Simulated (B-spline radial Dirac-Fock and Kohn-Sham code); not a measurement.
Binding energies of Ac³³⁺ at several levels of theory

System: actinium as Ac³³⁺, configuration [Kr] 4d10 4f10.

The density-functional columns are spherical, spin-unpolarised Dirac-Kohn-Sham results without Breit or QED terms: −ε is minus the orbital energy of the initial state and ΔSCF the difference of two total energies. The reference in the last column comes from relaxed Dirac-Fock hole states (ΔSCF) with Breit and QED corrections and a finite nucleus. All numbers are from an atomic code on a B-spline grid, in eV; a selection of levels is shown. The Kohn-Sham columns are given as differences from the reference. For the 1s level of heavy atoms much of the gap between ΔSCF and the reference is the Breit and QED part, -655.0 eV here; for other levels the error of the functional can be larger.

| level | LDA −ε − DF | LDA ΔSCF − DF | Dirac-Fock |
| --- | --- | --- | --- |
| 1s | -100.3 | +649.4 | 107889.7 |
| 2s | -200.1 | -41.5 | 20975.0 |
| 2p1/2 | -132.3 | +69.3 | 20207.6 |
| 2p3/2 | -166.8 | -3.3 | 16993.5 |
| 3s | -124.4 | -64.6 | 6106.7 |
| 3p1/2 | -101.2 | -37.7 | 5762.4 |
| 3p3/2 | -101.7 | -44.7 | 5017.3 |
| 3d3/2 | -78.2 | -12.3 | 4472.4 |
| 3d5/2 | -80.8 | -17.1 | 4320.7 |
| 4s | -69.2 | -36.8 | 2302.8 |
| 4p1/2 | -58.7 | -26.2 | 2148.0 |
| 4p3/2 | -58.1 | -27.8 | 1943.2 |
| 4d3/2 | -42.4 | -11.7 | 1693.9 |
| 4d5/2 | -42.6 | -12.5 | 1654.7 |
| 4f | -30.3 | +1.3 | 1334.7 |

Values without a named source are computed, but for edge energies of neutral atoms, which are taken from tables.
